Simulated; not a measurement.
FH$_{4}$InSi (`[F][InH][SiH3]`). Charge 0, multiplicity 1. In: def2 effective core potential.

```tsv
atom	x (Å)	y (Å)	z (Å)
F1	1.205	-0.936	-2.208
In2	-0.443	-0.596	-1.187
Si3	0.160	0.504	1.043
H4	-1.795	-1.136	-2.091
H5	0.882	1.777	0.780
H6	1.045	-0.408	1.813
H7	-1.054	0.795	1.850
```

Task: List the harmonic frequencies (cm⁻¹, unscaled) at PBE0-D4/def2-TZVP. (Estimate.)

Result: Computed: 37, 94, 297, 327, 452, 478, 509, 571, 846, 933, 940, 1839, 2217, 2232, 2234.

Task: Is this a minimum?

Result: Yes, all 15 modes are real.

Task: Give the ideal-gas thermochemistry at 298.15 K and 1 bar (rigid rotor, harmonic oscillator; point group Cs, symmetry number 1).

Result: Zero-point energy 83.8 kJ/mol; H(298) − E = 102.8 kJ/mol; entropy 345.0 J/(mol·K), of which translation 172.6, rotation 110.5, vibration 61.9; G(298) − E = 0.0 kJ/mol. Modes under 100 cm⁻¹ are hindered rotations or soft bends, so the harmonic entropy is rough.

Wall-clock times of runs on this molecule (7 atoms): PBE0-D4/def2-TZVP vibrational analysis, 85 s; PBE0-D4/def2-TZVP relaxation, 85 s. They ran on 2 threads (processor not recorded). The program was a development build.
